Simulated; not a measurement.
Basis-set extrapolation for `C[SiH](F)OCF` (PBE0-D4/def2-TZVP geometry, frozen core). Multiplicity 1, RHF reference.

|  | def2-TZVPP | def2-QZVPP |
| --- | --- | --- |
| HF | -642.201218 | -642.227225 |
| MP2 correlation | -1.195364 | -1.295300 |
| CCSD(T) correlation | -1.271019 | not run |

Energies in hartree. Use E(X) = E(∞) + A·exp(−7.88·√X) for Hartree–Fock and E(X) = E(∞) + B·X^(−2.97) for correlation, with X = 3 and 4, and add CCSD(T) minus MP2 of the smaller set to the MP2 limit.

Q: What is the CCSD(T) energy at the basis-set limit?

A: HF limit: -642.227225 + (-0.026007) × 0.13774 = -642.23081. MP2 limit: -1.295300 + (-0.099936) × 0.74074 = -1.36933. Higher-order term: -1.271019 − (-1.195364) = -0.07565. Total: -643.67579 hartree, 534.4 kJ/mol below CCSD(T)/def2-TZVPP.

Wall-clock times of runs on this molecule (12 atoms): PBE0-D4/def2-TZVPP single point, 2.8 s; CCSD(T)/def2-TZVPP single point, 4.9 min. They ran on 4 threads of Arm Neoverse V2. The hosts were shared with other jobs. The program was a development build.
